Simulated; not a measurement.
Reaction (cleavage of the Si–B bond): `FCOB[SiH3]` + `[NH2][Al]([NH2])[OH]` → `[NH2][Al]([NH2])[O][SiH3]` + `BOCF`

Computed with an electronic-structure code on PBE0-D4/def2-TZVP structures; ΔE is electronic, products minus reactants. CCSD(T)/CBS adds triple-zeta CCSD(T) − MP2 to the extrapolated MP2 energy (def2 sets, frozen cores). This one scheme is used for every species. DFT in def2-TZVPP. B3LYP here is the variant with VWN-RPA as its local correlation; programs differ in this. Each species was taken in one conformer, which may not be the lowest.

| level | ΔE (kJ/mol) | difference from CCSD(T)/CBS |
| --- | --- | --- |
| B3LYP-D4 | -140.6 | -1.9 |
| r2SCANh-D4 | -135.9 | 2.8 |
| BHLYP-D4 | -154.2 | -15.5 |
| PBE-QIDH | -139.0 | -0.3 |
| PBE | -116.0 | 22.7 |
| revPBE | -117.3 | 21.4 |
| r2SCAN | -133.8 | 4.9 |
| HF/def2-SVP | -163.6 | -24.9 |
| MP2/def2-SVP | -142.1 | -3.4 |
| CCSD/CBS(def2) | -143.1 | -4.4 |
| CCSD(T)/CBS | -138.7 | 0 |

Largest T1 diagnostic among the species: 0.014.

From r2SCAN to r2SCAN0 (25 % exact exchange), in def2-TZVPP and without D4, ΔE moves by −5.4 kJ/mol. At CCSD(T), def2-SVP lies +4.6 kJ/mol from the extrapolated value and def2-TZVPP −0.7 kJ/mol. In def2-TZVPP, CCSD(T) changes the Hartree–Fock value by +33.1 kJ/mol (the triples alone add +4.4 kJ/mol) and MP2 changes it by +24.8 kJ/mol.

CCSD(T)/CBS has its own doubt, a few kJ/mol and more with outer-core shells, so smaller differences from it don't rank the levels.

Wall-clock times of runs on species here (8 to 12 atoms): PBE0-D4/def2-TZVPP single point (4 runs), 1.9 to 3.6 s each; BHLYP-D4/def2-TZVPP single point (4 runs), 2.2 to 3.7 s each; PBE0-D4/def2-TZVP relaxation (4 runs), 27 to 61 s each; PBE0-D4/def2-TZVP vibrational analysis (4 runs), 76 s to 2.8 min each. They ran on 2 to 4 threads of Arm Neoverse V1 or virtual AMD Turin (where recorded). Some hosts were shared, and the program was a development build.
